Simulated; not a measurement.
The numbers below are computed, except where a source is named.
The chromium ion Cr13+, 11 electrons, occupied as 1s1 2s2 2p6 3s2 (not the ground configuration).

Code: a radial shooting solver on a logarithmic mesh with Libxc functionals. Model: non-relativistic Kohn-Sham, PBE, spin-polarised, spherical densities, point nucleus; open shells are filled with parallel spins first.

Energy parts (eV):
total: -20473.084
kinetic: 20461.678
electron-nucleus: -45316.276
Hartree: 5239.717
exchange-correlation: -858.202

Orbitals (lengths in bohr, moments of r in powers of bohr; <r^-3> diverges for s and p1/2):
| orbital | occ. | eigenvalue (eV) | <r^2> | <r^-3> | <r> | <1/r> |
|---|---|---|---|---|---|---|
| 1s up | 1 | -6532.439 | 0.005343 | - | 0.06318 | 23.83 |
| 1s down | 0 | -6421.184 | 0.005441 | - | 0.06373 | 23.66 |
| 2s up | 1 | -1088.913 | 0.09415 | - | 0.2829 | 5.217 |
| 2s down | 1 | -1082.474 | 0.09506 | - | 0.2842 | 5.206 |
| 2p up | 3 | -1005.054 | 0.07328 | 409.0 | 0.2448 | 5.217 |
| 2p down | 3 | -1000.432 | 0.07400 | 398.9 | 0.2461 | 5.183 |
| 3s up | 1 | -383.7770 | 0.6076 | - | 0.7316 | 1.968 |
| 3s down | 1 | -382.4777 | 0.6115 | - | 0.7340 | 1.965 |

The highest occupied level is 3s down at -382.48 eV. The configuration is held as typed, so some empty levels lie below it. The electron density at the nucleus is 5352 e/bohr^3. Summed over all electrons, <r^2> = 1.855 bohr^2, which gives a Langevin (diamagnetic) susceptibility term of -1.47 x 10^-6 cm^3/mol. The spin density at the nucleus is 4350 e/bohr^3 (1s 4351, 2s -0, 3s -0), a Fermi contact field of 2.28e+05 T.

Run time: the calculation behind this took 0.11 s on one thread (processor not recorded).
